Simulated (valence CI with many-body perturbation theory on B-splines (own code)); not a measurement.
# Db73+: calculated level list

Computed by relativistic CI+MBPT: four valence electrons over a frozen Dirac-Fock core [Ar] 3d10, radial functions for each j: 11 s, 11 p, 10 d, 8 f, 5 g, 2 h, with the one-electron correlation potential Σ1 (screened to all orders), the two-electron term Σ2, the three-electron term Σ3, Breit, model QED; selected single and double excitations, second order for the rest, scaled by the run's own slope (own B-spline code, finite nucleus).

No measured spectrum was set against this ion. As an estimate, large intervals hold to a few tenths of a per cent, small ones and those within an open d or f shell to about a per cent. Among the levels kept, up to 610 cm⁻¹ of a level comes from second order outside the variational space, and about a tenth of that is noise between levels of different J, which matters for small intervals.

Levels 136 to 170 of 170, with energies above the lowest level, (4s^2 4p1/2^2) J=0. "Leading %" is the weight of the configuration and term that name the level; weights of strongly mixed levels are sums over their largest components and can fall short. In the jj column 3d3/2^4 stands for four electrons in 3d with j = 3/2. Lifetimes count E1, E2, E3, M1 and M2 decay at the calculated energies, and are blank where another channel may lead or the interval is too uncertain; long ones can be off by a factor of two.

```csv
No.,Configuration,Term,J,E (Ry),Leading %,Leading jj,Second component,Lifetime
136,4s4p²4f,³D°,1,162.24,54,4s 4p1/2 4p3/2 4f5/2 (81 %),14 % 4s4p²4f ¹P°,73.6 fs
137,4s4p²4f,³H°,6,162.65,64,4s 4p1/2 4p3/2 4f7/2 (99 %),36 % 4s4p²4f ⁵G°,1.58 ps
138,4s4p²4f,³F°,2,162.84,35,4s 4p1/2 4p3/2 4f7/2 (86 %),24 % 4s4p²4f ³D°,387 fs
139,4s4p²4f,¹F°,3,162.87,20,4s 4p1/2 4p3/2 4f5/2 (56 %),9 % 4s4p4d² ³G°,59.0 fs
140,4s4p²4f,³F°,4,162.97,57,4s 4p1/2 4p3/2 4f7/2 (90 %),12 % 4s4p²4f ¹G°,658 fs
141,4s4p²4f,³G°,5,162.99,60,4s 4p1/2 4p3/2 4f7/2 (88 %),16 % 4s4p²4f ¹H°,1.19 ps
142,4s4p²4f,¹F°,3,163.28,32,4s 4p1/2 4p3/2 4f7/2 (93 %),20 % 4s4p²4f ³D°,493 fs
143,4p²4d²,³F,2,163.52,40,4p1/2^2 4d3/2^2 (99 %),21 % 4p²4d² ⁵G,2.22 ps
144,4s4p²4f,¹D°,2,163.79,42,4s 4p1/2 4p3/2 4f7/2 (92 %),21 % 4s4p²4f ³F°,468 fs
145,4s4p²4f,¹P°,1,164.13,43,4s 4p1/2 4p3/2 4f7/2 (92 %),36 % 4s4p²4f ³D°,940 fs
146,4s4p²4f,¹G°,4,164.29,35,4s 4p1/2 4p3/2 4f7/2 (89 %),19 % 4s4p²4f ³G°,106 fs
147,4s4p²4f,³G°,5,164.32,39,4s 4p1/2 4p3/2 4f7/2 (95 %),28 % 4s4p²4f ¹H°,98.6 fs
148,4s4p²4f,³D°,3,164.35,44,4s 4p1/2 4p3/2 4f7/2 (85 %),12 % 4s4p²4f ³G°,85.5 fs
149,4s4p²4f,³G°,4,164.46,31,4s 4p1/2 4p3/2 4f7/2 (97 %),24 % 4s4p²4f ³F°,62.8 fs
150,4s4p²4f,³P°,2,164.62,39,4s 4p1/2 4p3/2 4f7/2 (93 %),28 % 4s4p²4f ³D°,99.0 fs
151,4p²4d²,³P,0,164.69,59,4p1/2^2 4d3/2^2 (99 %),25 % 4p²4d² ⁵D,2.11 ps
152,4s4p²4f,³F°,3,164.93,38,4s 4p1/2 4p3/2 4f7/2 (95 %),21 % 4s4p²4f ¹F°,67.0 fs
153,4s²4d4f,³H°,4,166.65,78,4s^2 4d3/2 4f5/2 (94 %),14 % 4s²4d4f ¹G°,46.9 fs
154,4s²4d4f,³F°,2,167.16,54,4s^2 4d3/2 4f5/2 (93 %),30 % 4s²4d4f ¹D°,41.7 fs
155,4s4p4d²,⁵D°,4,167.75,31,4s 4p1/2 4d5/2^2 (93 %),17 % 4s4p4d² ⁵F°,258 fs
156,4s²4d4f,³G°,3,167.88,69,4s^2 4d3/2 4f5/2 (94 %),20 % 4s²4d4f ¹F°,44.2 fs
157,4s4p4d²,³D°,2,168.27,25,4s 4p1/2 4d5/2^2 (96 %),18 % 4s4p4d² ³P°,292 fs
158,4s4p4d²,³G°,5,168.56,38,4s 4p1/2 4d5/2^2 (93 %),20 % 4s4p4d² ⁵G°,317 fs
159,4s²4d4f,³D°,1,168.65,43,4s^2 4d3/2 4f5/2 (94 %),32 % 4s²4d4f ¹P°,42.7 fs
160,4s4p4d²,³D°,3,169.12,28,4s 4p1/2 4d5/2^2 (96 %),23 % 4s4p4d² ³F°,292 fs
161,4s4p4d²,³P°,0,169.44,75,4s 4p1/2 4d5/2^2 (98 %),18 % 4s4p4d² ⁵D°,313 fs
162,4s4p4d²,³G°,4,169.66,28,4s 4p1/2 4d5/2^2 (93 %),17 % 4s4p4d² ¹G°,264 fs
163,4s4p4d²,³F°,2,169.70,26,4s 4p1/2 4d5/2^2 (95 %),23 % 4s4p4d² ¹D°,274 fs
164,4s4p4d²,³D°,3,169.83,32,4s 4p1/2 4d5/2^2 (88 %),16 % 4s4p4d² ³F°,209 fs
165,4s4p4d²,³P°,1,169.84,30,4s 4p1/2 4d5/2^2 (96 %),22 % 4s4p4d² ³D°,252 fs
166,4s²4d4f,³G°,4,170.10,35,4s^2 4d3/2 4f7/2 (92 %),28 % 4s²4d4f ¹G°,44.8 fs
167,4s4p4d²,³P°,1,170.43,47,4s 4p1/2 4d5/2^2 (97 %),19 % 4s4p4d² ¹P°,281 fs
168,4s²4d4f,³F°,3,170.51,45,4s^2 4d3/2 4f7/2 (87 %),30 % 4s²4d4f ³D°,43.8 fs
169,4s²4d4f,³H°,5,170.57,64,4s^2 4d3/2 4f7/2 (91 %),22 % 4s²4d4f ¹H°,51.4 fs
170,4s²4d4f,³P°,2,170.97,51,4s^2 4d3/2 4f7/2 (93 %),29 % 4s²4d4f ³D°,43.2 fs
```

Where two levels of one J and parity lie close, their mixing, g and order are uncertain.

Time and hardware: the calculation behind this took 2.5 min of wall time on one thread of Arm Neoverse V1. The host was shared with other jobs.
